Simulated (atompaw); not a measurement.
How hard is this chlorine (Cl) PAW (atompaw) potential?

- Element: Cl (Z = 17)
- Generator: atompaw 4.2.0.5
- Type: PAW
- Functional: PBE
- Relativity: non-relativistic
- Frozen core: [Ne]
- Valence charge: 7
- Reference configuration: 3s2 3p5
- Partial waves: 3s (bound): rc 1.45 bohr; 3s channel at -1.15 Ry: rc 1.45 bohr; 3p (bound): rc 1.10 bohr; 3p channel at 1.7 Ry: rc 1.45 bohr; 3d channel at 0.25 Ry: rc 1.45 bohr; 3d channel at 1.2 Ry: rc 1.45 bohr
- Local potential: ultrasoft scheme with l = 3 at 0 Ry, radius 1.40 bohr
- Core correction: smooth core density matched at 1.30 bohr
- Augmentation charge: sinc compensation charge, radius 1.30 bohr; PAW radius 1.45 bohr; waves and projectors: custom rrkj gramschmidtortho

The pseudo-atom Hamiltonian at the reference potential is diagonalised in spherical Bessel functions j_l(qr) that vanish at 20 bohr, with q² up to the cutoff. All-electron valence levels (Ry): 3s -1.5088, 3p -0.6328.

Problem. How do the lowest levels (Ry) of each channel move with the cutoff, and are there ghosts?

Solution.

```
cutoff (Ry)     s #1     s #2     p #1    d #1    f #1    f #2  Σ f·Δε (mRy)
          8  -1.5067  -0.0240  -0.5773  0.0746  0.1188  0.2552         282.2
         15  -1.5080  -0.0242  -0.6280  0.0744  0.1188  0.2552          25.8
         25  -1.5086  -0.0243  -0.6290  0.0743  0.1188  0.2552          19.7
         35  -1.5088  -0.0243  -0.6313  0.0743  0.1188  0.2552           7.7
         50  -1.5089  -0.0243  -0.6326  0.0743  0.1188  0.2552           1.1
         70  -1.5089  -0.0243  -0.6327  0.0743  0.1188  0.2552           0.7
        400  -1.5089  -0.0243  -0.6328  0.0743  0.1188  0.2552           0.0
```

Result: no extra level below or beside the all-electron valence levels (s, p, d, f tested); 10 mRy is reached at 35 Ry and 1 mRy at 55 Ry.

Time and hardware: the atompaw run behind this took 0.42 s (wall time) on one thread (processor not recorded).
